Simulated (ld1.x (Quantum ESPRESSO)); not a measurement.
**How hard is this nobelium RRKJ potential?**

| Property | Result |
| --- | --- |
| Element | No (Z = 102) |
| Generator | ld1.x (Quantum ESPRESSO) 7.5 |
| Type | norm-conserving RRKJ (Kleinman–Bylander form) |
| Functional | LDA (PZ) |
| Relativity | fully relativistic |
| Frozen core | [Xe] 4f14 5d10 6s2 |
| Valence charge | 22 |
| Reference configuration | 5f14 6p6 6d0 7s1.5 7p0 (charge +0.5) |
| Partial waves | 6p (bound): rc 2.55 bohr; 6d (bound, empty): rc 3.85 bohr; 5f (bound): rc 1.20 bohr; 7s (bound): rc 3.15 bohr |
| Local potential | the s channel |
| Core correction | none |

Open shells are filled in proportion to 2j + 1 (rel_dist='average').

The pseudo-atom Hamiltonian at the reference potential is diagonalised in spherical Bessel functions j_l(qr) that vanish at 20 bohr, with q² up to the cutoff. All-electron valence levels (Ry): 6p1/2 -3.1127, 7p1/2 -0.2746, 6p3/2 -1.8921, 7p3/2 -0.2014, 6d3/2 -0.2615, 6d5/2 -0.2230, 5f5/2 -0.7706, 5f7/2 -0.5988, 7s -0.5264.

How do the lowest levels (Ry) of each channel move with the cutoff, and are there ghosts?

```json
{"cutoff (Ry)": "8", "p1/2 #1": "-2.6044", "p1/2 #2": "-0.2266", "p1/2 #3": "-0.0303", "p3/2 #1": "-1.8251", "p3/2 #2": "-0.1878", "p3/2 #3": "-0.0202", "d3/2 #1": "-0.2564", "d5/2 #1": "-0.2197", "f5/2 #1": "0.0254", "f7/2 #1": "0.0254", "s #1": "-0.5226", "Σ f·Δε (mRy)": "11059.8"}
{"cutoff (Ry)": "18", "p1/2 #1": "-3.1103", "p1/2 #2": "-0.2323", "p1/2 #3": "-0.0316", "p3/2 #1": "-1.8920", "p3/2 #2": "-0.1890", "p3/2 #3": "-0.0205", "d3/2 #1": "-0.2606", "d5/2 #1": "-0.2220", "f5/2 #1": "0.0254", "f7/2 #1": "0.0254", "s #1": "-0.5250", "Σ f·Δε (mRy)": "9776.8"}
{"cutoff (Ry)": "30", "p1/2 #1": "-3.1127", "p1/2 #2": "-0.2324", "p1/2 #3": "-0.0316", "p3/2 #1": "-1.8921", "p3/2 #2": "-0.1890", "p3/2 #3": "-0.0205", "d3/2 #1": "-0.2606", "d5/2 #1": "-0.2220", "f5/2 #1": "0.0254", "f7/2 #1": "0.0254", "s #1": "-0.5251", "Σ f·Δε (mRy)": "9771.4"}
{"cutoff (Ry)": "50", "p1/2 #1": "-3.1127", "p1/2 #2": "-0.2324", "p1/2 #3": "-0.0316", "p3/2 #1": "-1.8921", "p3/2 #2": "-0.1890", "p3/2 #3": "-0.0205", "d3/2 #1": "-0.2606", "d5/2 #1": "-0.2220", "f5/2 #1": "0.0254", "f7/2 #1": "0.0254", "s #1": "-0.5251", "Σ f·Δε (mRy)": "9770.7"}
{"cutoff (Ry)": "70", "p1/2 #1": "-3.1127", "p1/2 #2": "-0.2324", "p1/2 #3": "-0.0316", "p3/2 #1": "-1.8921", "p3/2 #2": "-0.1890", "p3/2 #3": "-0.0205", "d3/2 #1": "-0.2606", "d5/2 #1": "-0.2220", "f5/2 #1": "0.0250", "f7/2 #1": "0.0250", "s #1": "-0.5251", "Σ f·Δε (mRy)": "9766.1"}
{"cutoff (Ry)": "110", "p1/2 #1": "-3.1127", "p1/2 #2": "-0.2324", "p1/2 #3": "-0.0316", "p3/2 #1": "-1.8921", "p3/2 #2": "-0.1890", "p3/2 #3": "-0.0205", "d3/2 #1": "-0.2606", "d5/2 #1": "-0.2220", "f5/2 #1": "-0.7240", "f7/2 #1": "-0.5616", "s #1": "-0.5251", "Σ f·Δε (mRy)": "578.6"}
{"cutoff (Ry)": "160", "p1/2 #1": "-3.1127", "p1/2 #2": "-0.2324", "p1/2 #3": "-0.0316", "p3/2 #1": "-1.8921", "p3/2 #2": "-0.1890", "p3/2 #3": "-0.0205", "d3/2 #1": "-0.2606", "d5/2 #1": "-0.2220", "f5/2 #1": "-0.7705", "f7/2 #1": "-0.5987", "s #1": "-0.5251", "Σ f·Δε (mRy)": "2.5"}
{"cutoff (Ry)": "260", "p1/2 #1": "-3.1127", "p1/2 #2": "-0.2324", "p1/2 #3": "-0.0316", "p3/2 #1": "-1.8921", "p3/2 #2": "-0.1890", "p3/2 #3": "-0.0205", "d3/2 #1": "-0.2606", "d5/2 #1": "-0.2220", "f5/2 #1": "-0.7707", "f7/2 #1": "-0.5989", "s #1": "-0.5251", "Σ f·Δε (mRy)": "0.1"}
{"cutoff (Ry)": "400", "p1/2 #1": "-3.1127", "p1/2 #2": "-0.2324", "p1/2 #3": "-0.0316", "p3/2 #1": "-1.8921", "p3/2 #2": "-0.1890", "p3/2 #3": "-0.0205", "d3/2 #1": "-0.2606", "d5/2 #1": "-0.2220", "f5/2 #1": "-0.7707", "f7/2 #1": "-0.5989", "s #1": "-0.5251", "Σ f·Δε (mRy)": "0.0"}
```

Result: no extra level below or beside the all-electron valence levels (p1/2, p3/2, d3/2, d5/2, f5/2, f7/2, s tested); 10 mRy is reached at 160 Ry and 1 mRy at 200 Ry.

Its largest configuration-test error is -1907 meV.

The calculation behind this took 13 s on one thread (processor not recorded).
